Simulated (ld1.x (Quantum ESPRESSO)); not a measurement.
**Building the PAW potential for Pr (Z = 59) (PBEsol, scalar-relativistic).**

```json
{"Element": "praseodymium", "Generator": "ld1.x (Quantum ESPRESSO) 7.5", "Type": "PAW", "Functional": "PBEsol", "Relativity": "scalar-relativistic", "Frozen core": "[Kr] 4d10 5s2", "Valence charge": "11", "Reference configuration": "4f2 5p6 5d0 6s0 6p0 (charge +3)", "Partial waves": "6s (bound, empty): rcut 2.15, rcutus 2.65 bohr; 6s channel at -0.05 Ry: rcut 2.15, rcutus 2.65 bohr; 5p (bound): rcut 2.55, rcutus 2.85 bohr; 6p (bound, empty): rcut 2.55, rcutus 2.85 bohr; 5d (bound, empty): rcut 1.90, rcutus 2.40 bohr; 5d channel at 3.1 Ry: rcut 1.90, rcutus 2.40 bohr; 4f (bound): rcut 1.15, rcutus 1.50 bohr; 4f channel at -0.25 Ry: rcut 1.15, rcutus 1.50 bohr", "Local potential": "all-electron potential smoothed inside 1.55 bohr (lloc = -2)", "Core correction": "a·sin(br)/r model core, default radius (ld1.x builds one for every PAW set, though the input has nlcc=.false.)", "Augmentation charge": "PSQ, inside the norm-conserving radii"}
```

All-electron outer shells of the reference configuration (PBEsol, scalar-relativistic, ld1.x):

```
shell  level (eV)  outermost node (bohr)  outermost maximum (bohr)
   4d     -140.55                   0.30                      0.64
   5s      -65.63                   0.73                      1.33
   5p      -47.04                   0.79                      1.49
   4f      -29.84                      –                      0.68
   5d      -23.87                   0.89                      1.96
   6s      -20.85                   1.72                      3.11
   6p      -16.13                   1.98                      3.61
```

What does a ghost test show?

Ghost state, extra bound levels that the all-electron valence spectrum of the same l lacks: s at -166.1 eV (p not tested). A true bound ghost makes a file unfit for plane-wave use.

Is the overlap operator S = 1 + Σ q|β⟩⟨β| positive definite (Bessel basis up to 400 Ry)?

No: its lowest eigenvalue is -0.041, in the p channel, so the generalised eigenproblem breaks down once the basis is large enough.

Test run stopped at test 1 of 7 (negative rho).

Its overlap operator is not positive definite in a basis up to 400 Ry (lowest eigenvalue p -0.04), so the file is unfit for use: the generalised eigenproblem breaks down once the basis is large enough, and its test numbers describe a broken file.

Time and hardware: the run behind this took 1.2 s on one thread (processor not recorded).
